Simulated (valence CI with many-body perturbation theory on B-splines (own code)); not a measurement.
E1 transitions of Rf⁷³⁺

Level of theory: relativistic CI+MBPT: three valence electrons over a frozen Dirac-Fock core [Ar] 3d10, radial functions for each j: 11 s, 11 p, 10 d, 8 f, 5 g, 2 h, with the one-electron correlation potential Σ1, the two-electron term Σ2, the three-electron term Σ3, Breit, model QED; selected CI, second order for the rest, scaled by the run's own slope (own B-spline code, finite nucleus).

The last digits are not significant, and no measured levels were compared; by estimate large intervals hold to a few tenths of a per cent, small ones and those within an open d or f shell to about a per cent.

Lines 101 to 150 of 579 in falling wavelength, among levels below 2575.6 eV, chosen from the strongest by gf and those to the six lowest levels. Wavelengths and rates use the calculated energies. Electric multipoles are in the length gauge with retardation, E1 and E2 with the static RPA response of the core. Weak lines are less certain than strong ones. Lines between different terms over intervals too small for the method are left out, as are lines whose strength nearly cancels. Where a level lies close to another of its J and parity, the split of strength between their lines is uncertain. The highest levels of a list are the least certain.

Levels are named by their leading jj configuration (3d3/2^4 stands for four electrons in 3d with j = 3/2), which in mixed levels can hold well under half, so a name can repeat and another be missing. Letters in brackets count levels of one name in rising energy.

```csv
λ vac (Å),Upper,Lower,A (s⁻¹),log gf,Branch %
38.83,(4s 4p3/2 4f7/2) J=7/2 [b],(4s 4p3/2 4d5/2) J=5/2 [a],2.29e+11,-0.38,2.4
38.79,(4p1/2 4d3/2 4f7/2) J=5/2,(4p1/2 4d3/2 4d5/2) J=5/2 [a],1.98e+11,-0.57,8.7
38.79,(4s 4d3/2 4f7/2) J=7/2 [a],(4s 4d3/2 4d5/2) J=5/2 [a],2.97e+11,-0.27,2.5
38.72,(4s 4d3/2 4f7/2) J=9/2 [b],(4s 4d3/2 4d5/2) J=7/2 [b],3.83e+11,-0.07,2.6
38.60,(4s 4p3/2 4f7/2) J=9/2 [b],(4s 4p3/2 4d5/2) J=7/2 [b],4.76e+11,0.03,3.4
38.39,(4s 4p3/2 4f7/2) J=3/2,(4s 4p3/2 4d5/2) J=3/2 [a],2.88e+11,-0.59,20.0
38.34,(4s 4d3/2 4f7/2) J=9/2 [a],(4s 4d3/2 4d5/2) J=7/2 [a],3.32e+11,-0.14,2.2
38.31,(4s 4d5/2 4f7/2) J=11/2 [b],(4s 4d5/2^2) J=9/2,1.19e+12,0.50,45.8
38.24,(4s 4p3/2 4f7/2) J=5/2 [a],(4s 4p3/2 4d5/2) J=5/2 [a],2.18e+11,-0.54,9.4
38.08,(4p1/2 4p3/2 4f7/2) J=11/2,(4p1/2 4p3/2 4d5/2) J=9/2,5.32e+11,0.14,7.5
37.96,(4p1/2 4p3/2 4f7/2) J=9/2 [a],(4p1/2 4p3/2 4d5/2) J=7/2 [a],6.67e+11,0.16,6.3
37.88,(4p1/2 4p3/2 4f7/2) J=9/2 [b],(4p1/2 4p3/2 4d5/2) J=9/2,1.46e+11,-0.50,2.1
37.88,(4s 4d3/2 4f7/2) J=11/2,(4s 4p3/2 4f5/2) J=9/2,3.35e+11,-0.06,2.2
37.66,(4s 4p3/2 4f7/2) J=11/2,(4s 4p3/2 4d5/2) J=9/2,6.56e+11,0.22,99.8
37.51,(4p1/2 4p3/2 4f7/2) J=5/2 [b],(4p1/2 4p3/2 4d5/2) J=5/2 [a],2.03e+11,-0.59,2.0
37.51,(4p1/2 4p3/2 4f7/2) J=7/2 [a],(4p1/2 4p3/2 4d5/2) J=7/2 [a],1.42e+11,-0.62,1.3
37.13,(4s 4p3/2 4f7/2) J=9/2 [b],(4s 4p3/2 4d5/2) J=7/2 [a],2.28e+11,-0.33,1.6
36.96,(4s 4p3/2 4f7/2) J=9/2 [a],(4s 4p3/2 4d5/2) J=9/2,2.03e+11,-0.38,11.1
34.44,(4s 4d5/2 4f5/2) J=11/2,(4s 4p3/2 4f7/2) J=9/2 [a],2.13e+11,-0.34,7.6
34.26,(4s 4p1/2 4d5/2) J=5/2 [a],(4s 4p1/2 4p3/2) J=3/2 [b],1.64e+10,-1.76,1.1
33.90,(4s 4d5/2 4f7/2) J=5/2 [a],(4s 4p3/2 4f7/2) J=5/2 [b],4.23e+11,-0.36,18.8
33.89,(4s 4d3/2 4d5/2) J=7/2 [b],(4s 4p3/2 4d3/2) J=5/2 [b],1.86e+11,-0.59,1.1
33.74,(4s 4d5/2^2) J=5/2,(4s 4p3/2 4d5/2) J=3/2 [b],5.99e+11,-0.21,16.3
33.73,(4s 4p3/2 4d5/2) J=3/2 [a],(4s 4p3/2^2) J=3/2,5.56e+11,-0.42,17.0
33.68,(4s 4d5/2 4f7/2) J=7/2 [a],(4s 4p3/2 4f7/2) J=7/2 [c],4.94e+11,-0.17,24.0
33.64,(4s 4d5/2 4f7/2) J=11/2 [a],(4s 4p3/2 4f7/2) J=9/2 [b],9.83e+11,0.30,59.2
33.44,(4s 4d5/2 4f5/2) J=9/2 [b],(4s 4p3/2 4f7/2) J=7/2 [b],1.18e+12,0.30,35.7
33.40,(4p1/2 4d3/2 4d5/2) J=7/2 [a],(4p1/2 4p3/2 4d3/2) J=7/2,2.85e+11,-0.42,13.5
33.25,(4p1/2 4d5/2^2) J=3/2,(4p1/2 4p3/2 4d5/2) J=1/2,7.68e+11,-0.29,25.0
33.21,(4s 4d5/2^2) J=9/2,(4s 4p3/2 4d5/2) J=7/2 [b],9.33e+11,0.19,25.2
33.20,(4s 4d3/2 4d5/2) J=5/2 [b],(4s 4p3/2 4d3/2) J=5/2 [b],4.39e+11,-0.36,2.5
33.19,(4s 4d5/2^2) J=3/2,(4s 4p3/2 4d5/2) J=5/2 [b],4.05e+11,-0.57,10.7
33.18,(4p1/2 4d3/2 4d5/2) J=9/2,(4p1/2 4p3/2 4d3/2) J=7/2,2.16e+11,-0.45,11.8
33.14,(4s 4d5/2^2) J=7/2,(4s 4p3/2 4d5/2) J=5/2 [b],2.49e+12,0.52,56.6
33.14,(4s 4d3/2 4f7/2) J=5/2 [a],(4p1/2 4p3/2 4d5/2) J=3/2 [b],3.52e+11,-0.46,3.9
33.12,(4s 4d5/2 4f5/2) J=5/2 [b],(4s 4p3/2 4f5/2) J=3/2 [b],6.00e+11,-0.23,20.0
33.11,(4p1/2 4d5/2^2) J=5/2,(4p1/2 4p3/2 4d5/2) J=3/2 [b],4.45e+11,-0.36,5.3
33.03,(4s 4d3/2 4f7/2) J=7/2 [a],(4p1/2 4p3/2 4d5/2) J=5/2 [b],3.28e+11,-0.37,2.7
33.01,(4p1/2 4d3/2 4d5/2) J=5/2 [b],(4p1/2 4p3/2 4d3/2) J=5/2 [b],3.15e+11,-0.51,2.3
33.00,(4s 4d3/2 4d5/2) J=7/2 [a],(4s 4p3/2 4d3/2) J=7/2,2.46e+11,-0.49,2.7
33.00,(4s 4d5/2 4f7/2) J=11/2 [b],(4s 4p3/2 4f7/2) J=9/2 [b],2.48e+11,-0.31,9.5
32.97,(4p1/2 4d5/2^2) J=7/2,(4p1/2 4p3/2 4d5/2) J=5/2 [b],2.07e+12,0.43,37.3
32.90,(4p1/2 4d5/2^2) J=9/2,(4p1/2 4p3/2 4d5/2) J=7/2 [b],2.09e+12,0.53,60.3
32.90,(4s 4d5/2 4f5/2) J=7/2 [b],(4s 4p3/2 4f5/2) J=5/2 [b],1.22e+12,0.20,38.2
32.86,(4s 4d5/2 4f5/2) J=9/2 [b],(4s 4p3/2 4f7/2) J=7/2 [a],1.05e+12,0.23,31.8
32.85,(4s 4d5/2 4f5/2) J=3/2 [b],(4s 4p3/2 4f5/2) J=3/2 [b],5.09e+11,-0.48,16.8
32.76,(4s 4d5/2^2) J=3/2,(4s 4p3/2 4d5/2) J=3/2 [b],7.36e+11,-0.32,19.4
32.67,(4s 4d5/2 4f7/2) J=7/2 [b],(4s 4p3/2 4f7/2) J=7/2 [c],4.46e+11,-0.24,17.5
32.67,(4s 4d5/2 4f7/2) J=9/2 [a],(4s 4p3/2 4f7/2) J=7/2 [b],3.62e+11,-0.24,18.4
32.64,(4p1/2 4p3/2 4d5/2) J=3/2 [a],(4p1/2 4p3/2^2) J=3/2,7.73e+11,-0.31,7.6
```

The run behind this needed 97 s (wall time) on one thread of Arm Neoverse V2. The host was shared with other jobs, which can slow a run.
